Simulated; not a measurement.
Results of a calculation; reference values are marked as such.
Kinetic energies: the exact non-interacting value of the Kohn-Sham orbitals and orbital-free approximations, in hartree. Species: Hg [Hg]; Be [He] 2s2; Mn+ [Ar] 3d5 4s1; Pb4+ [Xe] 4f14 5d10; In2+ [Kr] 4d10 5s1. Level of theory: non-relativistic Kohn-Sham, LDA (Slater exchange, Perdew-Wang correlation), spin-polarised, spherical densities, point nucleus (a radial shooting solver on a logarithmic mesh with Libxc functionals). Every spin shell is full or empty, so the densities are truly spherical. Functionals are evaluated on that one density, not self-consistently.

functional,Hg,Be,Mn+,Pb4+,In2+
exact,18398.1,14.3088,1146.96,19509.5,5733.10
Thomas-Fermi,17548,12.841,1071.0,18617,5428.0
von Weizsacker,6508.9,13.365,603.88,6846.3,2396.2
TF + vW,24057,26.206,1674.9,25463,7824.2
TF + vW/9,18271,14.326,1138.1,19377,5694.3
TF + vW/5,18850,15.514,1191.8,19986,5907.2
LC94,18400,14.321,1146.7,19514,5737.0
revAPBEK,18430,14.440,1151.0,19545,5750.5
Perdew 92,18272,14.329,1138.2,19379,5694.8
Thakkar,18253,14.356,1142.4,19356,5700.7
Pearson,18243,13.708,1131.6,19348,5680.1
LKT,21321,22.061,1438.2,22584,6840.4
PG1,20676,20.999,1379.1,21905,6603.3
DePristo-Kress,18360,14.111,1145.9,19471,5727.9
Ernzerhof,18309,14.625,1143.3,19418,5710.4

Run times: 5 timed runs behind this needed 0.07 to 0.29 s of wall time each (median 0.2 s), on one thread of Arm Neoverse V2. The hosts were shared with other jobs, which can slow a run.
